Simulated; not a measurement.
Values are calculated unless marked as measured or tabulated.
Problem. All-electron atom: Fr48+ in [Kr] 4d3. Code: a radial shooting solver on a logarithmic mesh with Libxc functionals. Model: Dirac Kohn-Sham, exchange-only PBE, spin-unpolarised, spherical densities, finite nucleus; open shells fill j = l - 1/2 first; Fermi nuclear charge, rms radius 5.6951 fm. Some entries of the table are withheld. Estimate them.

orbital,occ.,eigenvalue (eV),<r> (bohr)
1s1/2,2,-103511.9,(1)
2s1/2,2,-20887.10,0.06145
2p1/2,2,-20208.44,0.05008
2p3/2,4,-17297.40,0.05962
3s1/2,2,-6889.991,0.1582
3p1/2,2,-6586.887,0.1488
3p3/2,4,-5908.264,0.1653
3d3/2,4,-5425.242,0.1428
3d5/2,6,-5282.684,0.1477
4s1/2,2,(2),0.3204
4p1/2,2,(3),0.3159
4p3/2,4,(4),0.3405
4d3/2,3,-2600.104,0.3276
4d5/2,0,-2554.379,0.3344

Solution. 
(1) 1s1/2 <r> (bohr): 0.01481
(2) 4s1/2 eigenvalue (eV): -3162.886
(3) 4p1/2 eigenvalue (eV): -3028.654
(4) 4p3/2 eigenvalue (eV): -2809.734

Cost: the calculation behind this needed 0.1 s of wall time on one thread (processor not recorded).
